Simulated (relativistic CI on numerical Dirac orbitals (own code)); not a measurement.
Radial Dirac CI calculation of Ts.

Command:

```sh
python run_levels.py task.json out
```

Input:

```
atom Ts  Z=117  charge=0  electrons=117
nucleus A=294  rms_radius_fm=6.1289
hamiltonian dirac-coulomb  breit=on  qed=on  c_scale=1
orbitals kli  potential=per-configuration
slater_scale 1
correlation none
mixing on
grid step=0.0125 r_max=323.6
scf mixing=1.8 start=green max_iterations=57 tolerance=2e-08 node_fill=0.05
configurations
  [Rn] 5f14 6d10 7s2 7p5
  [Rn] 5f14 6d10 7s2 7p4 7d
end
```

Output:

```
SCF 1: [Rn] 5f14 6d10 7s2 7p5
 iter      energy (Ha)   residual   last orbital (Ha)
    1    -53455.404183   3.11e+00     -0.35699
    2    -52978.493924   1.10e+01     -0.10486
    3    -53454.182562   2.74e+00     -1.34708
    4    -53489.567629   8.63e-01     -0.55783
    5    -53491.948887   3.89e-01     -0.60938
    6    -53491.979415   3.61e-01     -0.56737
    7    -53492.123884   2.20e-01     -0.45028
    8    -53491.746280   5.18e-01     -0.73908
    9    -53492.185185   8.10e-02     -0.33547
   10    -53492.179200   1.08e-01     -0.35531
   11    -53492.181225   2.98e-02     -0.25760
   12    -53492.180044   3.50e-02     -0.25512
   13    -53492.180536   3.28e-02     -0.25638
   14    -53492.181244   3.01e-02     -0.25774
   15    -53492.184367   1.05e-02     -0.26787
   16    -53492.185859   1.39e-04     -0.27383
   17    -53492.185804   2.55e-05     -0.27377
   18    -53492.185807   1.51e-05     -0.27378
   19    -53492.185808   3.51e-06     -0.27379
   20    -53492.185808   7.01e-07     -0.27379
   21    -53492.185808   4.03e-08     -0.27379
   22    -53492.185808   2.46e-08     -0.27379
   23    -53492.185808   9.73e-09     -0.27379
SCF 2: [Rn] 5f14 6d10 7s2 7p4 7d
 iter      energy (Ha)   residual   last orbital (Ha)
    1    -53455.479282   3.11e+00     -0.06159
    2    -53029.012325   1.00e+01     -0.04638
    3    -53457.609344   2.64e+00     -0.78261
    4    -53489.356471   8.46e-01     -0.19462
    5    -53491.569449   4.02e-01     -0.21146
      ... 9 steps not shown
   15    -53491.872843   3.65e-03     -0.06031
   16    -53491.872745   2.91e-03     -0.06034
   17    -53491.872845   3.94e-04     -0.06050
   18    -53491.872754   2.50e-04     -0.06070
   19    -53491.872798   1.26e-04     -0.06066
   20    -53491.872752   5.86e-05     -0.06065
   21    -53491.872778   1.23e-05     -0.06065
   22    -53491.872777   6.14e-06     -0.06065
   23    -53491.872778   3.75e-06     -0.06065
   24    -53491.872777   2.05e-07     -0.06065
   25    -53491.872777   2.77e-07     -0.06065
   26    -53491.872777   1.34e-08     -0.06065
orbital energies (Ha): 6s -7.5115  6p1/2 -5.8340  6p3/2 -3.3451  6d3/2 -1.3352  6d5/2 -1.1098  7s -0.9731  7p1/2 -0.5547  7p3/2 -0.2738
configuration averages (Ha): Dirac-Coulomb, Breit, QED
  7p5                         -53492.185808   95.477913   66.471556
  7p4 7d                      -53491.872777   95.476876   66.471505
levels: no., configuration, term, J, E (cm-1), weight
   1 7p5                    2P*  3/2              0.0  1.00
   2 7p4 7d                 4D   7/2          38711.9  0.48
   3 7p4 7d                 4F   9/2          38979.4  0.71
   4 7p4 7d                 2P   1/2          39088.4  0.74
   5 7p4 7d                 4D   5/2          39211.8  0.47
   6 7p4 7d                 2D   3/2          39300.8  0.33
   7 7p4 7d                 2F   7/2          40363.2  0.48
   8 7p4 7d                 4P   1/2          41051.7  0.58
   9 7p4 7d                 2P   3/2          41651.4  0.41
  10 7p4 7d                 2D   5/2          42667.1  0.51
  11 7p4 7d                 2D   5/2          51313.8  0.65
  12 7p4 7d                 2D   3/2          51678.8  0.62
  13 7p5                    2P*  1/2          70156.4  1.00
  14 7p4 7d                 4D   1/2         110966.3  0.81
lowest total energy -53330.342891 Ha
end: converged
```

Against the reference input this run has: SCF mixing 1.8. The reference run ends at -53330.342891 Ha with Breit and QED terms. The iteration limit was 57 against 150. The change (SCF mixing 1.8) leaves the energy and the levels as they were.

With so few configurations and no correlation, terms lie too far apart (by 10 to 50 % or more near neutrality), their order can be wrong, and levels of other configurations are missing.

Run time about 0.67 s of CPU on one thread of Neoverse-V2 (shared host).
